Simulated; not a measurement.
PBE against PBE0 for Cl2H2O2Ti (SMILES [OH][Ti]([OH])([Cl])[Cl]), multiplicity 1. Each level is taken at its own relaxed geometries (where no basis is named, def2-TZVP; DFT functionals carry a dispersion term only where D3 is named).

The structure compared is the lowest at PBE0 among those that both levels reach and that pass the checks made (modes over 15 cm⁻¹, clear bonding, no singlet with degenerate open orbitals and, where defined, T1 under 0.022 for singlets or 0.03 for open shells and <S²> within 0.1 of the pure value). Its geometry at PBE0:

```xyz
7

O     -0.7770    -1.3401    -0.6220
Ti    -0.2723     0.2434    -0.0169
O      1.4420     0.1872     0.3761
Cl    -0.6095     1.7854    -1.5499
Cl    -1.4111     0.7641     1.7925
H     -0.3175    -2.1700    -0.7661
H      2.1581     0.7296     0.7087
```
Charge 0, spin multiplicity 1.

| quantity | PBE | PBE0 | PBE − PBE0 |
|---|---|---|---|
| C2 saddle (mode on H atoms) above the Cs minimum (kcal/mol) | 0.8 | 0.8 | +0.1 |
| mean Cl–Ti bond (Å) | 2.216 | 2.200 | +0.015 |
| mean O–H bond (Å) | 0.970 | 0.959 | +0.012 |
| mean O–Ti bond (Å) | 1.789 | 1.764 | +0.024 |
| highest mode (cm⁻¹) | 3776 | 3934 | -158 |
| harmonic zero-point energy (kcal/mol) | 16.90 | 17.63 | -0.73 |

Energy differences are electronic, without zero-point terms. The ab initio and DFT runs are restricted. Only some starts were tried; other isomers or loose complexes may lie lower. Modes are matched by rank, not by symmetry. 

PBE0 is itself an approximate functional, so these are differences between two approximations. Differences are taken before rounding.
Like structures have the same bonds, angles within 12° and torsions within 30°; open shells and d-metal species must also agree within 0.045 Å and 12 % in the top mode, and such a diatomic may not be both longer by over 0.015 Å and stiffer by over 3 % at one level, to screen out the grossest mismatches of electronic state.
Bonds are judged by distance (1.2 times the sum of covalent radii, 1.32 for bridging hydrogen, 1.5 where pieces are held stiffly; atoms across a flat four-ring of two O, N, S or halogen bridges, and doubly bridged s-block atoms, are not joined).
